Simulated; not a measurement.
Reactions of `CB(F)C=O`.

Isolated molecules relaxed with PBE0-D4/def2-TZVP; ΔE leaves out vibrations. CCSD(T)/CBS is the MP2 limit (def2-TZVPP, def2-QZVPP) plus CCSD(T) − MP2 in def2-TZVPP, frozen cores. This one scheme is used for every species. Elements past krypton have def2 core potentials. For Br, Ge, I outer-core shells are correlated without core-valence functions, which leaves a few kJ/mol of doubt a bond. Scalar relativity is left out up to krypton. Each species was taken in one conformer, which may not be the lowest.

(1) Order these by ΔE at CCSD(T)/CBS, lowest first. (Best estimate.)
A. `CB(F)C=O` → `CC1(F)BO1`
B. `CB(F)C=O` + `C#C[SiH2]S[SiH3]` → `C#C[SiH2]B(C)F` + `O=CS[SiH3]`
C. `CB(F)C=O` → `C=C(O)BF`
D. `CB(F)C=O` + H₂ → `O=CBF` + CH₄
E. `CB(F)C=O` + `OBCF` → `O=CB(F)F` + `CCBO`
F. `CB(F)C=O` + `ClCI` → `O=CBF` + `CC(Cl)I`
G. `CB(F)C=O` + `[NH2][Al]([F])[Br]` → `C[NH][Al]([F])[Br]` + `O=CBF`
H. `CB(F)C=O` + `[F][GeH]([F])[O][SiH3]` → `O=CB(F)[SiH3]` + `C[O][GeH]([F])[F]`

Largest T1 diagnostic: 0.017, for `O=CS[SiH3]`.

## Answers

(1) E (-193.3 kJ/mol), D (-14.5 kJ/mol), C (+22.7 kJ/mol), F (+37.2 kJ/mol), B (+68.1 kJ/mol), G (+97.2 kJ/mol), A (+130.6 kJ/mol), H (+228.7 kJ/mol).

Wall times of runs on species here (2 to 11 atoms): CCSD(T)/def2-QZVPP single point (2 runs), 0.15 to 4.8 s each on 2 threads; PBE0-D4/def2-TZVP vibrational analysis (16 runs), 0.15 s to 4 min each on 2 to 4 threads. They ran on various AMD EPYC, Arm Neoverse and Intel Xeon processors (where recorded). Some hosts were shared, and the program was a development build.
